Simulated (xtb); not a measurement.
Someone meant to run xtb with GFN2-xTB with ALPB(water) on C₄H₁₆Al₂N₂, singlet, at a GFN2-xTB geometry (such geometries of metal compounds can be far from the true shape).

Input for xtb:
```
$ xtb mol.xyz --gfn 2 --chrg 0 --uhf 0 --alpb water --json

# file mol.xyz
25

Al    1.41999425   -0.02261340   -0.00045873
Al   -1.41999376    0.02261442    0.00124696
N     0.02183753    1.37092001    0.00856248
H     0.03125546    1.99269043   -0.79727496
H     0.03199127    1.97767975    0.82587488
C     2.29981865   -0.03430635    1.78384906
H     2.93402873   -0.91561744    1.92127778
H     1.60313821   -0.02211417    2.62896166
H     2.96177468    0.82671796    1.91901442
C     2.27213763   -0.03851841   -1.79793000
H     2.90380829   -0.92021690   -1.94420669
H     2.90380829   -0.92021690   -1.94420669
H     2.93155613    0.82223706   -1.94647020
H     1.56088360   -0.02827392   -2.63079715
N    -0.02182468   -1.37089334    0.01212420
H    -0.03224267   -1.99473936   -0.79209514
H    -0.03096214   -1.97554378    0.83101026
C    -2.29760094    0.03890920    1.78661025
H    -2.95938717   -0.82176269    1.92481735
H    -2.93164122    0.92057270    1.92255399
H    -1.59987118    0.02889489    2.63088537
C    -2.27436942    0.03388634   -1.79519938
H    -2.93397056   -0.82724819   -1.94070053
H    -1.56415056    0.02149337   -2.62892027
H    -2.90622272    0.91520577   -1.94296405
```

The log (banner, timings and long lists left out):

```
   ID    Z sym.   atoms
    1   13 Al     1, 2
    2    7 N      3, 15
    3    1 H      4, 5, 7-9, 11-14, 16, 17, 19-21, 23-25
    4    6 C      6, 10, 18, 22

           -------------------------------------------------
          |                Calculation Setup                |
           -------------------------------------------------

########################################################################
[ERROR] Program stopped due to fatal error
-3- Some atoms in the start geometry are *very* close
-2- XTB REFUSES TO CONTINUE WITH THIS CALCULATION!
-1- Found *very* short distance of  0.000E+00 for H11-H12
########################################################################
```

Question: Why isn't this the intended calculation, and what should change?

Answer: The line of atom 11 was pasted twice. The program stops before any SCF cycle: `-1- Found *very* short distance of  0.000E+00 for H11-H12`. Mend: delete the second copy.
```diff
 # file mol.xyz
-25
+24
-H     2.90380829   -0.92021690   -1.94420669
```
The mended run converges to -24.74877 Eh.
